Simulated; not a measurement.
The nobelium ion No3+, 99 electrons, occupied as [Xe] 4f14 5d10 5f13.5 6s1.5 6p6 (fractional occupations, a model configuration). Calculated with a radial shooting solver on a logarithmic mesh with Libxc functionals: Dirac Kohn-Sham, PBE, spin-unpolarised, spherical densities, finite nucleus; open shells fill j = l - 1/2 first; Fermi nuclear charge, rms radius 5.9 fm (estimated from 0.836 A^(1/3) + 0.57 fm).

Unscreened Slater integrals over Kohn-Sham orbitals (hartree). Large and small components are both included.

| integral | value |
|---|---|
| F0(5f7/2,5f7/2) | 0.88507 |
| F2(5f7/2,5f7/2) | 0.43718 |
| F4(5f7/2,5f7/2) | 0.28518 |
| F6(5f7/2,5f7/2) | 0.20937 |
| F0(5f7/2,5f5/2) | 0.89864 |
| F2(5f7/2,5f5/2) | 0.44426 |
| F4(5f7/2,5f5/2) | 0.29002 |
| G2(5f7/2,5f5/2) | 0.44342 |
| G4(5f7/2,5f5/2) | 0.28957 |
| G6(5f7/2,5f5/2) | 0.21271 |
| F0(5f7/2,6p3/2) | 0.65783 |
| F2(5f7/2,6p3/2) | 0.27417 |
| G2(5f7/2,6p3/2) | 0.16432 |
| G4(5f7/2,6p3/2) | 0.12299 |
| F0(5f7/2,6p1/2) | 0.74903 |
| G4(5f7/2,6p1/2) | 0.18093 |
| F0(5f5/2,5f5/2) | 0.91281 |
| F2(5f5/2,5f5/2) | 0.45210 |
| F4(5f5/2,5f5/2) | 0.29548 |
| F0(5f5/2,6p3/2) | 0.66274 |
| F2(5f5/2,6p3/2) | 0.27051 |
| G2(5f5/2,6p3/2) | 0.15535 |
| G4(5f5/2,6p3/2) | 0.11731 |
| F0(5f5/2,6p1/2) | 0.75643 |
| G2(5f5/2,6p1/2) | 0.24082 |
| F0(6p3/2,6p3/2) | 0.56973 |
| F2(6p3/2,6p3/2) | 0.31210 |
| F0(6p3/2,6p1/2) | 0.61541 |
| G2(6p3/2,6p1/2) | 0.30441 |
| F0(6p1/2,6p1/2) | 0.68045 |

The calculation behind this took 0.22 s of wall time on one thread (processor not recorded).
